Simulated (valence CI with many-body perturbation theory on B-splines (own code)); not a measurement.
Results of a calculation; reference values are marked as such.
A CI+MBPT run for Og14+

The program does CI of the valence electrons with many-body perturbation theory for a frozen closed Dirac-Fock core.

Command, and the settings that its task file holds:

```sh
python run_cv.py task.json out
```

```
atom Og  Z=118  mass_number=295  rms_radius_fm=6.1352
core [Rn] 5f14
valence 7d4
avg = 1
basis = S
breit = 1
cap = 10000
capref = 1200
cscale = 1
de = 0.0
dress = 0
eps = 2e-08
extrap = 1
h = 0.27
hh = 1
l2 = 3
lcore = 6
maxit = 60
n2 = 5
natural = 1
nlev = 20
nno = [3, 3, 3, 3, 1]
nroot = 26
nsp = [3, 3, 2, 2, 0]
pt2 = 1
qed = 1
rpa = 1
s1 = 1
s2 = 1
s3 = 1
screen = 1
tol = 2e-05
whole = 1
```

Q: What became of the run, and why?

A: It gave no result: the start configuration must fill the lowest shells above the core. The program said: "7d is not the lowest shell of its kind above the core".

The run behind this lasted 0.8 s of wall time on one thread of Arm Neoverse V1. The host was shared with other jobs, which can slow a run.
